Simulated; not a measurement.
`C=C(F)[SiH2]Cl` → `C=C(F)Cl` + `[SiH2]`  (silylene formation by 1,1-elimination)

Isolated molecules relaxed with PBE0-D4/def2-TZVP; ΔE leaves out vibrations. CCSD(T)/CBS is the MP2 limit (def2-TZVPP, def2-QZVPP) plus CCSD(T) − MP2 in def2-TZVPP, frozen cores. This one scheme is used for every species. Each species was taken in one conformer, which may not be the lowest.

```json
{"species": "`C=C(F)[SiH2]Cl`", "MP2/def2-TZVPP energy (Eh)": "-926.93138"}
{"species": "`C=C(F)Cl`", "MP2/def2-TZVPP energy (Eh)": "-636.64372"}
{"species": "`[SiH2]`", "MP2/def2-TZVPP energy (Eh)": "-290.13578"}
```

**Question.** Work out ΔE.

**Answer.** ΔE = (-636.64372) + (-290.13578) − (-926.93138) = 0.15188 Eh = +95.3 kcal/mol. CCSD(T)/CBS gives +92.7 kcal/mol.

Largest T1 diagnostic among the species: 0.014.

From PBE to PBE0 (25 % exact exchange), in def2-TZVPP and without D4, ΔE moves by +3.5 kcal/mol. The D4 term adds +3.0 kcal/mol with B3LYP and +1.7 kcal/mol with PBE0; it sums over pairs of atoms, weighted by their polarisabilities, and B3LYP, whose exchange is more repulsive, gets the larger term.

B3LYP here is the variant with VWN-RPA as its local correlation; programs differ in this.

Wall times of runs on species here (3 to 6 atoms): CCSD(T)/def2-QZVPP single point, 2.1 s; PBE0-D4/def2-TZVP vibrational analysis (2 runs), 0.9 to 73 s each. They ran on 2 threads (processor not recorded). The program was a development build.
